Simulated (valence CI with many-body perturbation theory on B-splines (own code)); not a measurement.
**Which ion has this spectrum?**

A relativistic CI+MBPT calculation for an atom or ion with 6 electrons gives these levels (eV):

```
J  Parity      E     g
0    even      0      
1    even   8703  1.43
2    even   8714  1.08
2     odd   9252  1.42
1     odd   9406  1.09
2    even  17518  1.25
0    even  17630      
2     odd  17931  1.51
3     odd  17971  1.24
0     odd  18113      
2     odd  18147  0.99
1     odd  18148  1.27
1     odd  18155  1.21
2    even  18729  1.26
```

The energies are calculated, and their last digits are not significant.

**Question.** Which is it?
A. Bh101+
B. Hs102+
C. Sg100+
D. Rf98+

**Answer.** A. Bh101+, ground level (2s^2 2p1/2^2) J=0.

The run behind this took 98 s of wall time on one thread of Arm Neoverse V1. The host was shared, so the time is rough.
